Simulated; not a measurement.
The numbers below are computed, except where a source is named.
Neutral silicon, configuration [Ne] 3s2 3p2 (the NIST ground configuration).

Code: a radial shooting solver on a logarithmic mesh with Libxc functionals. Model: Dirac Kohn-Sham, BLYP, spin-unpolarised, spherical densities, point nucleus; open shells are shared between the two j in proportion to 2j + 1; speed of light set to 116.481 atomic units (0.85 times the physical value, a model run).

Energy parts (hartree):
| part | energy |
|---|---|
| total | -290.24573 |
| kinetic | 291.61375 |
| electron-nucleus | -693.35129 |
| Hartree | 132.33211 |
| exchange-correlation | -20.84030 |

Orbitals (lengths in bohr, moments of r in powers of bohr; <r^-3> diverges for s and p1/2; r(max) is where P^2 peaks):
orbital,occ.,eigenvalue (hartree),r(max),<r>,<r^-3>,<r^2>,small-component weight
1s1/2,2,-65.73919,0.07246,0.1111,-,0.01664,3.41e-03
2s1/2,2,-5.12785,0.4538,0.5678,-,0.3857,4.83e-04
2p1/2,2,-3.53275,0.3853,0.5356,-,0.3627,4.54e-04
2p3/2,4,-3.49966,0.3876,0.5387,48.09,0.3667,4.50e-04
3s1/2,2,-0.39327,1.770,2.151,-,5.409,5.99e-05
3p1/2,0.666667,-0.14531,2.133,2.806,-,9.540,3.77e-05
3p3/2,1.33333,-0.14366,2.143,2.821,2.419,9.639,3.74e-05

The highest occupied level is 3p3/2 at -3.909 eV. The density falls to 0.001 e/bohr^3 at r = 4.46 bohr.

The run behind this took 0.1 s on one thread (processor not recorded).
